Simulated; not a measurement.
(MeAlAsH)4 cubane (C₄H₁₆Al₄As₄), relaxed as a singlet with RKS PBE-D4/def2-SVP, starting from the GFN1-xTB geometry. Force threshold 0.03 eV/Å.

Start:

```csv
atom,x (Å),y (Å),z (Å)
Al1,-0.4277,-0.1086,-2.0865
C2,-0.8320,-0.2003,-4.0568
As3,-2.0541,0.4208,-0.3437
Al4,-1.1823,-1.4140,1.0132
C5,-2.2957,-2.7444,2.0331
As6,0.4347,-1.9463,-0.7338
Al7,2.0372,-0.4218,0.3028
C8,3.9785,-0.8207,0.6514
As9,1.1804,1.4110,-1.0568
Al10,-0.4447,1.9328,0.6900
C11,-0.8432,3.7706,1.4064
As12,0.4204,0.1031,2.0488
H13,-1.5919,-0.9603,-4.2880
H14,-1.2120,0.7563,-4.4433
H15,0.0586,-0.4511,-4.6505
H16,-3.5114,0.7413,-0.5776
H17,-2.9505,-3.3409,1.3826
H18,-1.6669,-3.4550,2.5887
H19,-2.9444,-2.2512,2.7712
H20,0.7313,-3.3361,-1.2457
H21,4.5409,-1.0359,-0.2680
H22,4.4814,0.0252,1.1416
H23,4.1045,-1.6903,1.3120
H24,2.0391,2.4117,-1.7937
H25,-1.5971,3.7378,2.2062
H26,0.0525,4.2435,1.8340
H27,-1.2268,4.4535,0.6354
H28,0.7212,0.1694,3.5274
```

Q: Estimate the energy that the relaxation releases and the steps that it takes.

A: 0.47 eV, in 4 steps; 14 s on 4 threads of AMD EPYC 9B45 on a shared host. No frequencies were taken in this run, so the end may be a saddle point.

Q: Does the start keep its bonding?

A: By distances, no bond broke or formed. The bond that changes most is Al7–As9, from 2.44 to 2.53 Å (atoms count from 1).

Q: Predict the relaxed structure.

A: 
```xyz
28

Al   -0.447   -0.110   -2.184
C    -0.842   -0.205   -4.106
As   -2.085    0.433   -0.334
Al   -1.250   -1.490    1.084
C    -2.345   -2.800    2.054
As    0.444   -1.980   -0.731
Al    2.154   -0.449    0.335
C     4.053   -0.841    0.645
As    1.206    1.439   -1.059
Al   -0.461    2.046    0.746
C    -0.864    3.847    1.417
As    0.430    0.105    2.101
H    -1.610   -0.977   -4.317
H    -1.223    0.768   -4.482
H     0.069   -0.462   -4.687
H    -3.556    0.742   -0.568
H    -2.995   -3.372    1.360
H    -1.705   -3.525    2.599
H    -2.999   -2.297    2.797
H     0.754   -3.377   -1.246
H     4.581   -1.050   -0.309
H     4.559    0.018    1.134
H     4.172   -1.727    1.303
H     2.062    2.452   -1.803
H    -1.635    3.809    2.215
H     0.044    4.323    1.843
H    -1.245    4.502    0.606
H     0.735    0.177    3.589
```
Bond lengths (bridged metal pairs left out): 12 × Al–As 2.53 Å; 4 × Al–C 1.96 Å; 12 × C–H 1.11 Å; 4 × As–H 1.52 Å.
